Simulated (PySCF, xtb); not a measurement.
C₄H₇ClSi, SMILES C1C(Cl)=C[C@H]1[SiH3].

GFN2-xTB run with xtb at its own geometry gives an orbital gap of 4.45 eV and a dipole moment of 1.98 D.

The structure is a stationary point at B3LYP-D3(BJ)/def2-SVP. The structure was generated by enumeration; whether it is a known compound was not checked.

### Question
What does PBE/def2-TZVP run with PySCF give? (The exact figures need the calculation; the answer reports its results.)

### Answer
gap 4.81 eV (levels -5.91 and -1.10 eV), dipole 1.23 D.
